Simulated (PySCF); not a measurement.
**Shieldings and the share of exact exchange**

Molecule: SMILES [Cl][Ga]([Br])[Br], Br$_{2}$ClGa.

Molfile (atoms numbered from 1):
```
Br2ClGa
     RDKit          3D

  4  3  0  0  0  0  0  0  0  0999 V2000
   -1.2381   -1.7256   -0.3310 Cl  0  0  0  0  0  0  0  0  0  0  0  0
   -0.0103   -0.0201   -0.0100 Ga  0  0  0  0  0  3  0  0  0  0  0  0
    1.2049    0.8121   -1.7258 Br  0  0  0  0  0  0  0  0  0  0  0  0
    0.0593    0.9099    2.0485 Br  0  0  0  0  0  0  0  0  0  0  0  0
  1  2  1  0
  2  3  1  0
  2  4  1  0
M  END
```

GIAO shieldings (ppm, equivalent atoms averaged) in PySCF on the PBE0-D3(BJ)/def2-SVP geometry, basis pcSseg-2, gas phase, non-relativistic:

| functional | exact exchange (%) | σ(Cl1) | σ(Ga2) | σ(Br3/Br4) |
| --- | --- | --- | --- | --- |
| BLYP | 0 | 704.0 | 1257.1 | 2179.9 |
| BP86 | 0 | 717.0 | 1268.3 | 2209.7 |
| PBE | 0 | 728.5 | 1281.3 | 2237.2 |
| PBE0 | 25 | 799.2 | 1345.7 | 2390.4 |
| mPW1PW91 | 25 | 796.1 | 1340.4 | 2381.9 |
| BHandHLYP | 50 | 837.2 | 1390.6 | 2471.4 |
| HF | 100 | 934.4 | 1538.9 | 2686.6 |

**Question.** Fit each shielding as a line in the percentage of exact exchange.

**Answer.** σ(Cl1) = 725.6 + 2.19 x (rms 13.4 ppm); σ(Ga2) = 1270.1 + 2.66 x (rms 8.9 ppm); σ(Br3/Br4) = 2228.5 + 4.79 x (rms 29.6 ppm). The functionals also differ in their semilocal parts, which the line can't hold; Hartree–Fock has no correlation at all.

**Question.** What does the line predict for B3LYP (20 %), and what does the run give?

**Answer.** σ(Cl1): 769.4 predicted, 763.7 computed; σ(Ga2): 1323.3 predicted, 1306.9 computed; σ(Br3/Br4): 2324.3 predicted, 2309.9 computed ppm.

Time and hardware: 8 timed runs behind this (inputs of 4 atoms) took 43 to 54 s of wall time each (median 51 s), on one thread of Arm Neoverse V1. For example: BLYP/pcSseg-2 NMR shielding, 43 s; PBE/pcSseg-2 NMR shielding, 44 s; B3LYP/pcSseg-2 NMR shielding, 51 s; PBE0/pcSseg-2 NMR shielding, 51 s; HF/pcSseg-2 NMR shielding, 53 s; BHandHLYP/pcSseg-2 NMR shielding, 54 s. This isn't a like-for-like benchmark. The hosts were shared, so the times are rough.
